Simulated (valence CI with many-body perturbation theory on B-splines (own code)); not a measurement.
**E1 transitions of Fr56+**

Calculated by valence CI with perturbative core correlation (CI+MBPT): three valence electrons over a frozen Dirac-Fock core [Ar] 3d10, radial functions for each j: 11 s, 11 p, 10 d, 8 f, 5 g, 2 h, with the one-electron correlation potential Σ1 (screened to all orders), the two-electron term Σ2, the three-electron term Σ3, Breit, model QED; selected single and double excitations, second order for the rest, scaled by the run's own slope (own B-spline code, finite nucleus).

The last digits are not significant, and no measured levels were compared; by estimate large intervals hold to a few tenths of a per cent, small ones and those within an open d or f shell to about a per cent.

Lines 1 to 50 of 565 in falling wavelength, among levels below 1326.3 eV, chosen from the strongest by gf and those to the six lowest levels. Wavelengths and rates use the calculated energies. Electric multipoles are in the length gauge, E1 and E2 with the static RPA response of the core. Weak lines are less certain than strong ones. Lines between different terms over intervals too small for the method are left out, as are lines whose strength nearly cancels. Where a level lies close to another of its J and parity, the split of strength between their lines is uncertain.

Levels are named by their leading jj configuration (3d3/2^4 stands for four electrons in 3d with j = 3/2), which in mixed levels can hold well under half, so a name can repeat and another be missing. Letters in brackets count levels of one name in rising energy.

```
λ vac (nm)                          Upper                       Lower   A (s⁻¹)  log gf  Branch %
     12.26             (4s^2 4p3/2) J=3/2          (4s 4p1/2^2) J=1/2  7.02e+07   -3.20      52.3
     10.81     (4s 4p1/2 4p3/2) J=3/2 [a]          (4s^2 4p3/2) J=3/2  4.25e+09   -1.53      20.4
     10.42      (4p1/2 4p3/2 4f5/2) J=9/2  (4s 4p3/2 4f5/2) J=7/2 [b]  1.71e+10   -0.55       1.0
     10.40      (4p1/2 4d3/2 4d5/2) J=9/2  (4s 4d3/2 4d5/2) J=7/2 [b]  1.60e+10   -0.59       3.7
     10.22  (4p1/2 4p3/2 4d5/2) J=7/2 [b]  (4s 4p3/2 4d5/2) J=5/2 [b]  2.21e+10   -0.56       1.0
     10.11     (4p1/2 4p3/2 4f7/2) J=11/2  (4s 4p3/2 4f7/2) J=9/2 [b]  2.87e+10   -0.28       2.1
     10.06          (4p1/2 4d5/2^2) J=9/2          (4s 4d5/2^2) J=7/2  2.90e+10   -0.36       2.0
     10.02  (4p1/2 4p3/2 4f7/2) J=9/2 [b]  (4s 4p3/2 4f7/2) J=7/2 [b]  2.13e+10   -0.49       1.8
     9.979         (4s 4p1/2 4f5/2) J=7/2          (4s^2 4f5/2) J=5/2  3.08e+10   -0.43       6.9
     9.945         (4s 4p1/2 4d5/2) J=7/2          (4s^2 4d5/2) J=5/2  2.90e+10   -0.46       5.6
     9.868         (4s 4p1/2 4p3/2) J=5/2          (4s^2 4p3/2) J=3/2  2.47e+10   -0.67     100.0
     9.830      (4p1/2 4d3/2 4d5/2) J=9/2      (4s 4d3/2 4d5/2) J=9/2  1.78e+10   -0.59       4.1
     9.807         (4s 4p1/2 4f7/2) J=9/2          (4s^2 4f7/2) J=7/2  3.70e+10   -0.27      12.8
     9.746          (4p1/2 4d5/2^2) J=5/2          (4s 4d5/2^2) J=3/2  2.87e+10   -0.61       2.1
     9.677      (4p1/2 4p3/2 4d5/2) J=9/2  (4s 4p3/2 4d5/2) J=7/2 [a]  1.56e+10   -0.66       1.3
     9.583     (4s 4p1/2 4f7/2) J=7/2 [b]          (4s^2 4f7/2) J=7/2  3.09e+10   -0.47       8.9
     9.538     (4s 4p1/2 4f5/2) J=5/2 [b]          (4s^2 4f5/2) J=5/2  3.00e+10   -0.61       5.8
     9.462         (4s 4p1/2 4f7/2) J=5/2          (4s^2 4f7/2) J=7/2  3.49e+10   -0.55       7.6
     9.415          (4p1/2^2 4p3/2) J=3/2  (4s 4p1/2 4p3/2) J=3/2 [b]  2.75e+10   -0.84       2.4
     9.377     (4s 4p1/2 4d5/2) J=5/2 [b]          (4s^2 4d5/2) J=5/2  2.83e+10   -0.65       4.9
     9.366             (4s 4p1/2^2) J=1/2          (4s^2 4p1/2) J=1/2  5.70e+10   -0.82     100.0
     9.332  (4p1/2 4p3/2 4d5/2) J=5/2 [a]  (4s 4p3/2 4d5/2) J=3/2 [a]  2.84e+10   -0.65       1.6
     9.294          (4p1/2^2 4d5/2) J=5/2      (4s 4p1/2 4d5/2) J=3/2  3.24e+10   -0.60       5.2
     9.292          (4p1/2 4d5/2^2) J=5/2          (4s 4d5/2^2) J=5/2  2.90e+10   -0.65       2.2
     9.282          (4p1/2 4d5/2^2) J=3/2          (4s 4d5/2^2) J=5/2  4.77e+10   -0.61       3.2
     9.271      (4p1/2 4p3/2 4d3/2) J=7/2      (4s 4p3/2 4d3/2) J=7/2  2.61e+10   -0.57       1.4
     9.147          (4p1/2^2 4d5/2) J=5/2  (4s 4p1/2 4d5/2) J=5/2 [b]  3.99e+10   -0.52       6.3
     9.131  (4p1/2 4p3/2 4f5/2) J=7/2 [a]  (4s 4p3/2 4f5/2) J=7/2 [a]  2.54e+10   -0.60       1.3
     9.102          (4p1/2 4d5/2^2) J=9/2          (4s 4d5/2^2) J=9/2  2.75e+10   -0.47       1.9
     9.074          (4p1/2^2 4f5/2) J=5/2      (4s 4p1/2 4f5/2) J=3/2  4.16e+10   -0.51       5.8
     9.039          (4p1/2 4d3/2^2) J=3/2          (4s 4d3/2^2) J=5/2  5.31e+10   -0.58       0.9
     9.019          (4p1/2^2 4f5/2) J=5/2  (4s 4p1/2 4f5/2) J=5/2 [b]  5.17e+10   -0.42       7.3
     9.010          (4p1/2 4d5/2^2) J=7/2          (4s 4d5/2^2) J=9/2  5.35e+10   -0.28       2.7
     9.003          (4p1/2^2 4f7/2) J=7/2      (4s 4p1/2 4f7/2) J=5/2  5.34e+10   -0.28      11.7
     8.996  (4p1/2 4p3/2 4f7/2) J=5/2 [b]      (4s 4p3/2 4f7/2) J=3/2  4.15e+10   -0.52       2.3
     8.918  (4p1/2 4p3/2 4d5/2) J=3/2 [a]  (4s 4p3/2 4d5/2) J=5/2 [a]  5.61e+10   -0.57       2.8
     8.906      (4p1/2 4p3/2 4f5/2) J=9/2  (4s 4p3/2 4f7/2) J=9/2 [a]  2.48e+10   -0.53       1.5
     8.896          (4p1/2^2 4f7/2) J=7/2  (4s 4p1/2 4f7/2) J=7/2 [b]  5.77e+10   -0.26      12.6
     8.853  (4p1/2 4p3/2 4f7/2) J=9/2 [b]      (4s 4p3/2 4f5/2) J=9/2  2.29e+10   -0.57       1.9
     8.825     (4s 4p1/2 4p3/2) J=3/2 [b]          (4s^2 4p3/2) J=3/2  3.73e+10   -0.76       2.5
     8.813  (4p1/2 4p3/2 4d5/2) J=5/2 [a]  (4s 4p3/2 4d5/2) J=5/2 [a]  3.49e+10   -0.61       1.9
     8.723  (4p1/2 4p3/2 4f5/2) J=7/2 [b]      (4s 4p3/2 4f5/2) J=9/2  5.11e+10   -0.33       2.0
     8.721  (4p1/2 4p3/2 4f7/2) J=7/2 [a]  (4s 4p3/2 4f7/2) J=9/2 [a]  5.66e+10   -0.29       2.9
     8.712          (4p1/2^2 4f7/2) J=7/2      (4s 4p1/2 4f7/2) J=9/2  8.05e+10   -0.13      17.6
     8.680  (4p1/2 4p3/2 4f7/2) J=9/2 [a]     (4s 4p3/2 4f7/2) J=11/2  5.81e+10   -0.18       3.0
     8.677         (4s 4p1/2 4p3/2) J=1/2          (4s^2 4p3/2) J=3/2  4.54e+10   -0.99       1.7
     8.666          (4p1/2^2 4d3/2) J=3/2      (4s 4p1/2 4d3/2) J=5/2  9.14e+10   -0.39      41.3
     8.665          (4p1/2^2 4d5/2) J=5/2      (4s 4p1/2 4d5/2) J=7/2  8.29e+10   -0.25      13.2
     8.660  (4p1/2 4d3/2 4d5/2) J=7/2 [b]      (4s 4d3/2 4d5/2) J=9/2  5.66e+10   -0.29       1.8
     8.657          (4p1/2^2 4f5/2) J=5/2      (4s 4p1/2 4f5/2) J=7/2  8.36e+10   -0.25      11.8
```

The calculation behind this needed 1.7 min of wall time on one thread of Arm Neoverse V1. The host was shared, so the time is rough.
